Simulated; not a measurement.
Reactions of CH2OSTe, SMILES `OC(=S)[TeH]`.

Gas-phase electronic energies from the program, PBE0-D4/def2-TZVP geometries. CCSD(T)/CBS is the MP2 limit (def2-TZVPP, def2-QZVPP) plus CCSD(T) − MP2 in def2-TZVPP, frozen cores. This one scheme is used for every species. Functionals use def2-TZVPP. B3LYP here is the variant with VWN-RPA as its local correlation; programs differ in this. Elements past krypton have def2 core potentials. For Se, Te outer-core shells are correlated without core-valence functions, which leaves a few kJ/mol of doubt a bond. Scalar relativity is left out up to krypton. One conformer a species, not always the lowest.

```json
{"reaction": "`OC(=S)[TeH]` + CH₃SH → `CSC(O)=S` + H₂Te", "B3LYP-D4 (kJ/mol)": "-32", "PBE0-D4 (kJ/mol)": "-38", "HF/CBS(def2) (kJ/mol)": "-34", "B2PLYP (kJ/mol)": "-30", "CCSD(T)/CBS(def2) (kJ/mol)": "-28"}
{"reaction": "`OC(=S)[TeH]` + H₂Se → `OC(=S)[SeH]` + H₂Te", "B3LYP-D4 (kJ/mol)": "-24", "PBE0-D4 (kJ/mol)": "-27", "HF/CBS(def2) (kJ/mol)": "-33", "B2PLYP (kJ/mol)": "-25", "CCSD(T)/CBS(def2) (kJ/mol)": "-19"}
{"reaction": "`OC(=S)[TeH]` + `BO` → `OB[TeH]` + `OC=S`", "B3LYP-D4 (kJ/mol)": "-74", "PBE0-D4 (kJ/mol)": "-83", "HF/CBS(def2) (kJ/mol)": "-93", "B2PLYP (kJ/mol)": "-78", "CCSD(T)/CBS(def2) (kJ/mol)": "-78"}
{"reaction": "`OC(=S)[TeH]` + `CBCCF` → `FC[TeH]` + `CBCC(O)=S`", "B3LYP-D4 (kJ/mol)": "-3", "PBE0-D4 (kJ/mol)": "-7", "HF/CBS(def2) (kJ/mol)": "-14", "B2PLYP (kJ/mol)": "-3", "CCSD(T)/CBS(def2) (kJ/mol)": "-4"}
{"reaction": "`OC(=S)[TeH]` + silanol → `O[SiH2][TeH]` + `OC=S`", "B3LYP-D4 (kJ/mol)": "-90", "PBE0-D4 (kJ/mol)": "-99", "HF/CBS(def2) (kJ/mol)": "-110", "B2PLYP (kJ/mol)": "-92", "CCSD(T)/CBS(def2) (kJ/mol)": "-93"}
{"reaction": "`OC(=S)[TeH]` + `C[SiH2]O` → `O[SiH2]C[TeH]` + `OC=S`", "B3LYP-D4 (kJ/mol)": "3", "PBE0-D4 (kJ/mol)": "1", "HF/CBS(def2) (kJ/mol)": "-10", "B2PLYP (kJ/mol)": "3", "CCSD(T)/CBS(def2) (kJ/mol)": "-4"}
{"reaction": "`OC(=S)[TeH]` + `CCCNC` → `CNC[TeH]` + `CCC(O)=S`", "B3LYP-D4 (kJ/mol)": "-8", "PBE0-D4 (kJ/mol)": "-11", "HF/CBS(def2) (kJ/mol)": "-28", "B2PLYP (kJ/mol)": "-10", "CCSD(T)/CBS(def2) (kJ/mol)": "-13"}
{"reaction": "`OC(=S)[TeH]` + `N[SiH3]` → `N[SiH2][TeH]` + `OC=S`", "B3LYP-D4 (kJ/mol)": "-93", "PBE0-D4 (kJ/mol)": "-102", "HF/CBS(def2) (kJ/mol)": "-113", "B2PLYP (kJ/mol)": "-94", "CCSD(T)/CBS(def2) (kJ/mol)": "-96"}
{"reaction": "`OC(=S)[TeH]` + `N[SiH2][AlH2]` → `N[SiH2][AlH][TeH]` + `OC=S`", "B3LYP-D4 (kJ/mol)": "-151", "PBE0-D4 (kJ/mol)": "-161", "HF/CBS(def2) (kJ/mol)": "-176", "B2PLYP (kJ/mol)": "-156", "CCSD(T)/CBS(def2) (kJ/mol)": "-157"}
{"reaction": "`OC(=S)[TeH]` + `C[SiH]1[O][Al]1[OH]` → `C[SiH]1[O][Al]1[TeH]` + `OC(O)=S`", "B3LYP-D4 (kJ/mol)": "-18", "PBE0-D4 (kJ/mol)": "-39", "HF/CBS(def2) (kJ/mol)": "-50", "B2PLYP (kJ/mol)": "-18", "CCSD(T)/CBS(def2) (kJ/mol)": "-17"}
```

Largest T1 diagnostic: 0.018, for `OC=S`.

Wall times of runs on species here (3 to 16 atoms): PBE0-D4/def2-TZVPP single point (26 runs), 0.25 to 8.5 s each on 2 to 4 threads; B3LYP-D4/def2-TZVPP single point (26 runs), 0.35 to 15 s each on 2 to 4 threads; CCSD(T)/def2-QZVPP single point (7 runs), 3 to 49 s each on 2 to 4 threads, plus one NVIDIA H100 GPU for one of the runs; PBE0-D4/def2-TZVP relaxation (26 runs), 1.4 s to 2.6 min each on 2 to 4 threads; PBE0-D4/def2-TZVP vibrational analysis (18 runs), 1.5 s to 2.6 min each on 2 to 4 threads; CCSD(T)/def2-TZVPP single point (26 runs), 0.75 s to 16 min each on 2 to 4 threads. They ran on various AMD EPYC, Arm Neoverse and Intel Xeon processors (where recorded). Some hosts and some GPUs were shared, and the program was a development build.
